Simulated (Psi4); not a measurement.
NO, charge +1, singlet, at a GFN2-xTB geometry (a state made from the parent by changing its charge), with bond 1-2 at 1.8 times its length; HF/6-31G* (Psi4).

The Psi4 input:
```
memory 2 GB

molecule {
1 1
N     0.00000000    0.00000000   -1.40265517
O     0.00000000    0.00000000    0.49092931
}

set {
  basis 6-31g*
  stability_analysis check
  scf_type pk
}

energy('scf')
print_variables()
```

**Question.** Write the output that Psi4 gives for this input, abridged.

**Answer.** 
```
   => Loading Basis Set <=

    Name: 6-31G*
    Role: ORBITAL
    Keyword: BASIS

         ---------------------------------------------------------
                                   SCF
               by Justin Turney, Rob Parrish, Andy Simmonett
                          and Daniel G. A. Smith
                              RHF Reference
         ---------------------------------------------------------

  ==> Geometry <==

    Molecular point group: c2v
    Full point group: C_inf_v

    Geometry (in Angstrom), charge = 1, multiplicity = 1:

       Center              X                  Y                   Z               Mass
    ------------   -----------------  -----------------  -----------------  -----------------
         N            0.000000000000     0.000000000000    -1.009658429509    14.003074004430
         O            0.000000000000     0.000000000000     0.883926050491    15.994914619570

  Running in c2v symmetry.

  Rotational constants: A = ************  B =      0.62967  C =      0.62967 [cm^-1]
  Rotational constants: A = ************  B =  18877.07296  C =  18877.07296 [MHz]
  Nuclear repulsion =   15.649644423321424

  Charge       = 1
  Multiplicity = 1
  Electrons    = 14
  Nalpha       = 7
  Nbeta        = 7

  ==> Algorithm <==

  SCF Algorithm Type is PK.
  DIIS enabled.
  MOM disabled.
  Fractional occupation disabled.
  Guess Type is SAD.
  Energy threshold   = 1.00e-06
  Density threshold  = 1.00e-06
  Integral threshold = 1.00e-12

  ==> Primary Basis <==

  Basis Set: 6-31G*
    Blend: 6-31G*
    Number of shells: 12
    Number of basis functions: 30
    Number of Cartesian functions: 30
    Spherical Harmonics?: false
    Max angular momentum: 2

  ==> Integral Setup <==

  Using in-core PK algorithm.
   Calculation information:
      Number of atoms:                   2
      Number of AO shells:              12
      Number of primitives:             30
      Number of atomic orbitals:        30
      Number of basis functions:        30

      Integral cutoff                 1.00e-12
      Number of threads:                 1

  Performing in-core PK
  Using 216690 doubles for integral storage.
  We computed 3003 shell quartets total.
  Whereas there are 3081 unique shell quartets.

  ==> DiskJK: Disk-Based J/K Matrices <==

    J tasked:                  Yes
    K tasked:                  Yes
    wK tasked:                  No
    Schwarz Cutoff:          1E-12

[...]
   @RHF iter  88:  -128.28126012138080   -3.08036e-03   5.76436e-04 ADIIS/DIIS
   @RHF iter  89:  -128.28096581236892    2.94309e-04   5.15845e-04 ADIIS/DIIS
   @RHF iter  90:  -128.28072633495216    2.39477e-04   4.96746e-04 ADIIS/DIIS
   @RHF iter  91:  -128.28081505197349   -8.87170e-05   4.96527e-04 ADIIS/DIIS
   @RHF iter  92:  -128.28110518073763   -2.90129e-04   5.74324e-04 ADIIS/DIIS
   @RHF iter  93:  -128.28109657724394    8.60349e-06   5.67674e-04 ADIIS/DIIS
   @RHF iter  94:  -128.28158213567127   -4.85558e-04   8.46741e-04 ADIIS/DIIS
   @RHF iter  95:  -128.28237257318452   -7.90438e-04   1.36068e-03 ADIIS/DIIS
   @RHF iter  96:  -128.28048349200404    1.88908e-03   5.43828e-04 ADIIS/DIIS
   @RHF iter  97:  -128.28114509575082   -6.61604e-04   5.93114e-04 ADIIS/DIIS
   @RHF iter  98:  -128.28102272103860    1.22375e-04   5.41105e-04 ADIIS/DIIS
   @RHF iter  99:  -128.28107313076637   -5.04097e-05   5.62436e-04 ADIIS/DIIS
   @RHF iter 100:  -128.28108694415855   -1.38134e-05   5.67090e-04 ADIIS/DIIS

PsiException: Could not converge SCF iterations in 100 iterations.

  Failed to converge.

Traceback (most recent call last):
  File "psi4", line 375, in <module>
  File "<string>", line 24, in <module>
  File "site-packages/psi4/driver/driver.py", line 533, in energy
  File "site-packages/psi4/driver/procrouting/proc.py", line 2760, in run_scf
  File "site-packages/psi4/driver/procrouting/proc.py", line 2047, in scf_helper
  File "site-packages/psi4/driver/procrouting/scf_proc/scf_iterator.py", line 93, in scf_compute_energy
  File "site-packages/psi4/driver/procrouting/scf_proc/scf_iterator.py", line 86, in scf_compute_energy
  File "site-packages/psi4/driver/procrouting/scf_proc/scf_iterator.py", line 609, in scf_iterate

psi4.driver.p4util.exceptions.SCFConvergenceError: Could not converge SCF iterations in 100 iterations.

Printing out the relevant lines from the Psithon --> Python processed input file:
    """)
    core.IO.set_default_namespace("")
    core.set_global_option("BASIS", "6-31g*")
    core.set_global_option("STABILITY_ANALYSIS", "check")
    core.set_global_option("SCF_TYPE", "pk")
--> energy('scf')
    print_variables()

!-------------------------------------------------------!
!                                                       !
!  Could not converge SCF iterations in 100 iterations. !
!                                                       !
!-------------------------------------------------------!
```

The run did not converge; its last values are not results.
